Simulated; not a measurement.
The numbers below are computed, except where a source is named.
All-electron atom: Ba4+ in [Kr] 4d10 5s2 5p3.75 6s0.25 (fractional occupations, a model configuration). Code: a radial shooting solver on a logarithmic mesh with Libxc functionals. Model: scalar-relativistic Kohn-Sham, BLYP, spin-polarised, spherical densities, point nucleus; open shells are filled with parallel spins first (spin-orbit coupling, left out, can overturn this in heavy ions).

Unscreened Slater integrals over Kohn-Sham orbitals (hartree). They are taken over the spin-up orbitals. Empty in this configuration: 5d.

integral      value
F0(6s,6s)   0.27647
F0(6s,5p)   0.33129
G1(6s,5p)  0.033330
F0(6s,5s)   0.33806
G0(6s,5s)  0.020645
F0(6s,4d)   0.36475
G2(6s,4d)  0.015824
F0(6s,5d)   0.31355
G2(6s,5d)  0.077509
F0(5p,5p)   0.50834
F2(5p,5p)   0.27730
F0(5p,5s)   0.53670
G1(5p,5s)   0.36353
F0(5p,4d)   0.62807
F2(5p,4d)   0.18896
G1(5p,4d)  0.056618
G3(5p,4d)  0.054851
F0(5p,5d)   0.43817
F2(5p,5d)   0.22284
G1(5p,5d)   0.26315
G3(5p,5d)   0.16573
F0(5s,5s)   0.57241
F0(5s,4d)   0.69414
G2(5s,4d)  0.082535
F0(5s,5d)   0.45377
G2(5s,5d)   0.17385
F0(4d,4d)    1.1291
F2(4d,4d)   0.57455
F4(4d,4d)   0.38356
F0(4d,5d)   0.50423
F2(4d,5d)   0.11635
F4(4d,5d)  0.051990
G0(4d,5d)  0.027987
G2(4d,5d)  0.033876
G4(4d,5d)  0.027978
F0(5d,5d)   0.39443
F2(5d,5d)   0.21217
F4(5d,5d)   0.14382

Derived for the open shells (J is the average intra-shell exchange parameter used in DFT+U). 5p: J = F2/5 = 0.05546 hartree.

The run behind this took 0.24 s on one thread of Arm Neoverse V2. The host was shared with other jobs.
